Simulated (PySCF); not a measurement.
The aim was a calculation of F3Se (SMILES F[Se+](F)F), charge +1, singlet, geometry from GFN2-xTB with M062X/6-31G, TDA (PySCF).

Here is a job for PySCF.
```python
from pyscf import gto, scf, dft, tdscf

mol = gto.M(
    atom='''
Se   -0.06079399    0.14084115    0.35902332
F    -1.12286655   -0.91714475   -0.36499178
F     0.05990132    1.13598294   -0.97013266
F     1.29263142   -0.75090476   -0.02118588
''',
    basis='6-31g',
    charge=1,
    verbose=3,
)

mf = dft.RKS(mol)
mf.xc = 'm062x'
mf.kernel()
td = mf.TDA()
td.nstates = 5
td.analyze()
td.kernel()
```

Output, abridged:

```
converged SCF energy = -2700.07806511765
Traceback (most recent call last):
  File "input.py", line 20, in <module>
  File "site-packages/pyscf/tdscf/rhf.py", line 416, in analyze
TypeError: unsupported operand type(s) for *: 'NoneType' and 'float'
```

### Question
Diagnose this run.

### Answer
td.analyze() was called ahead of td.kernel(). The run stops with an error: `TypeError: unsupported operand type(s) for *: 'NoneType' and 'float'`. Mend: kernel first.
```diff
 td.nstates = 5
+td.kernel()
 td.analyze()
-td.kernel()
```
The mended run converges to -2700.07807 Eh.
